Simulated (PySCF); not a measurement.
The aim was a calculation of Cl₅Mo, doublet, geometry from GFN2-xTB (such geometries of metal compounds can be far from the true shape) (all electrons, no relativity) with SCAN/3-21G (PySCF).

Here is a job for PySCF.
```python
from pyscf import gto, scf, dft

mol = gto.M(
    atom='''
Mo
Cl 1 2.182564
Cl 1 2.356245 2 90.190920
Cl 1 2.356245 2 90.190920 3 179.060832
Cl 1 2.182564 2 135.748842 4 90.469584
Cl 1 2.262650 5 112.125579 3 -89.530416
''',
    basis='3-21g',
    charge=0,
    spin=1,
    verbose=4,
)

mf = dft.UKS(mol)
mf.xc = 'scan'
mf.kernel
print('E =', mf.e_tot)
```

Output, abridged:

```
PySCF version 2.14.0

[INPUT] verbose = 4
[INPUT] num. atoms = 6
[INPUT] num. electrons = 127
[INPUT] charge = 0
[INPUT] spin (= nelec alpha-beta = 2S) = 1
[INPUT] symmetry False subgroup None
[INPUT] Mole.unit = angstrom
[INPUT] Symbol           X                Y                Z      unit          X                Y                Z       unit  Magmom
[INPUT]  1 Mo     0.000000000000   0.000000000000   0.000000000000 AA    0.000000000000   0.000000000000   0.000000000000 Bohr   0.0
[INPUT]  2 Cl     2.182564000000   0.000000000000   0.000000000000 AA    4.124448209335   0.000000000000   0.000000000000 Bohr   0.0
[INPUT]  3 Cl    -0.007851424079   0.000000000000   2.356231918799 AA   -0.014837041198   0.000000000000   4.452633012488 Bohr   0.0
[INPUT]  4 Cl    -0.007851424079   0.038620619947  -2.355915385340 AA   -0.014837041198   0.072982394460  -4.452034850941 Bohr   0.0
[INPUT]  5 Cl    -1.563344053868  -1.522952783611  -0.012482075974 AA   -2.954292100279  -2.877963661670  -0.023587705058 Bohr   0.0
[INPUT]  6 Cl    -0.852199660737   2.095959365746   0.017178413208 AA   -1.610423962240   3.960789169478   0.032462496219 Bohr   0.0

nuclear repulsion = 1271.32160900077
number of shells = 49
number of NR pGTOs = 216
number of NR cGTOs = 101
basis = 3-21g
ecp = {}
E = 0
```

Diagnose this run.

mf.kernel was named but not called. No SCF is run; the script ends without an error and prints an energy of 0. Mend: mf.kernel().
```diff
 mf.xc = 'scan'
-mf.kernel
-print('E =', mf.e_tot)
+mf.kernel()
```
The mended run converges to -6249.39050 Eh.
